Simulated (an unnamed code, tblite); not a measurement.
AlMe3 adduct: gap (eV) at several levels, gas phase, relaxed structures; the unnamed code, xTB through tblite. The structures are stationary points that may keep the symmetry of their start.

```csv
species,state,geometry,GFN1-xTB,GFN2-xTB,PBE-D4/def2-SVP,PBE-D4/def2-TZVP,r2SCAN-D4/def2-TZVP,PBE0-D4/def2-TZVP
Al(SeMe2)Me3 (C5H15AlSe),singlet,PBE-D4/def2-SVP,3.60,3.24,4.50,4.40,4.88,6.56
Al(NHMe2)Me3 (C5H16AlN),singlet,PBE0-D4/def2-SVP,6.10,7.13,5.40,5.06,5.92,7.15
```

(1) Estimate the rows for Al(SMe2)Me3 (C5H15AlS) (singlet, PBE-D4/def2-SVP geometry).

(1) 
```
               species    state         geometry  GFN1-xTB  GFN2-xTB  PBE-D4/def2-SVP  PBE-D4/def2-TZVP  r2SCAN-D4/def2-TZVP  PBE0-D4/def2-TZVP
Al(SMe2)Me3 (C5H15AlS)  singlet  PBE-D4/def2-SVP      4.07      3.32             5.03              4.75                 5.27               6.98
```

Over the 3 species that have every level, the mean is 4.59 at GFN1-xTB, 4.57 at GFN2-xTB, 4.98 at PBE-D4/def2-SVP, 4.74 at PBE-D4/def2-TZVP, 5.36 at r2SCAN-D4/def2-TZVP, 6.90 at PBE0-D4/def2-TZVP. Orbital gaps grow with the share of exact exchange and aren't one observable across functionals.

The unnamed code was a development build.
